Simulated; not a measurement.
Q: Name a neutral molecule of C, F and H with LUMO energy (B3LYP/def2-TZVPP) between -0.15 and 0.15 eV and HOMO–LUMO gap (PBE0/def2-TZVPP) between 8.80 and 9.10 eV (PBE0-D4/def2-TZVP geometry).

A: `F[C@H]1[C@H](F)C1(F)F` (-0.10 eV, 8.90 eV); `F[C@H]1[C@H](F)[C@H]1F` (0.09 eV, 8.97 eV). Other molecules can fit too; these were computed, each in one conformer that needn't be the lowest.

B3LYP here is the variant with VWN-RPA as its local correlation; programs differ in this.

Wall times of runs on species here: PBE0-D4/def2-TZVP vibrational analysis (2 runs), 1.7 to 2.4 min each. They ran on 4 threads of Arm Neoverse V1. Shared hosts; development build.
